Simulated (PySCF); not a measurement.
**A survey of $^{19}$F NMR shifts**

One averaged value for each set of equivalent atoms, one computed conformer, no solvent model, non-relativistic. Geometry from GFN2-xTB; GIAO PBE0/pcSseg-1 shieldings; PySCF 2.14.

Shieldings were converted by a linear fit to measured shifts: $^{19}$F: δ = 146.13 − 0.903σ +14.6 on sp3 carbon (rms 6.0 ppm, 223 shifts, 7.0 ppm with the 5 outliers that the fit left out vs CFCl3, solution or neat liquid). A few per cent of atoms miss by over 2 rms, more outside the fitted compound classes.

Q: Give the $^{19}$F shifts of `N#CC#C[C@@H]1C=C[C@H](F)[SiH2]1`, `N#C[SiH2]/C=C1C=CC\1=C/F`, `N#C/C=C1C=C/C(=C\F)[SiH2]/1`.

A: 
| compound | environment | δ (ppm) |
| --- | --- | --- |
| N#CC#C[C@@H]1C=C[C@H](F)[SiH2]1 | fluorine on an sp3 carbon | -207.4 |
| N#C[SiH2]/C=C1C=CC\1=C/F | vinylic fluorine | -141.5 |
| N#C/C=C1C=C/C(=C\F)[SiH2]/1 | vinylic fluorine | -82.3 |

Q: Match the shifts -95.1, -104.9, -170.8, -202.7, -211.7, -275.2 ppm to `C=CC(=C)[SiH2][C@@H](Cl)CF`, `C=CC[Si@H](CF)C(=C)Cl`, `N#C[SiH2]c1ccc(F)cc1`, `C#C[C@H](F)CC#C[SiH2]C#N`, `F[C@@H]1C=C[C@@H](CCCl)[SiH2]1`, `C=C(F)C/C(Cl)=C\C[SiH3]`.

A: -95.1: C=C(F)C/C(Cl)=C\C[SiH3] (vinylic fluorine); -104.9: N#C[SiH2]c1ccc(F)cc1 (aryl fluorine); -170.8: C#C[C@H](F)CC#C[SiH2]C#N (fluorine on an sp3 carbon); -202.7: C=CC(=C)[SiH2][C@@H](Cl)CF (fluorine on an sp3 carbon); -211.7: F[C@@H]1C=C[C@@H](CCCl)[SiH2]1 (fluorine on an sp3 carbon); -275.2: C=CC[Si@H](CF)C(=C)Cl (fluorine on an sp3 carbon).

Time and hardware: 9 timed runs behind this (PBE0/pcSseg-1 NMR shielding; inputs of 16 to 19 atoms) needed 52 s to 1.7 min of wall time each (median 76 s), on one thread of Arm Neoverse N1 or Arm Neoverse V1. The hosts were shared, so the times are rough.
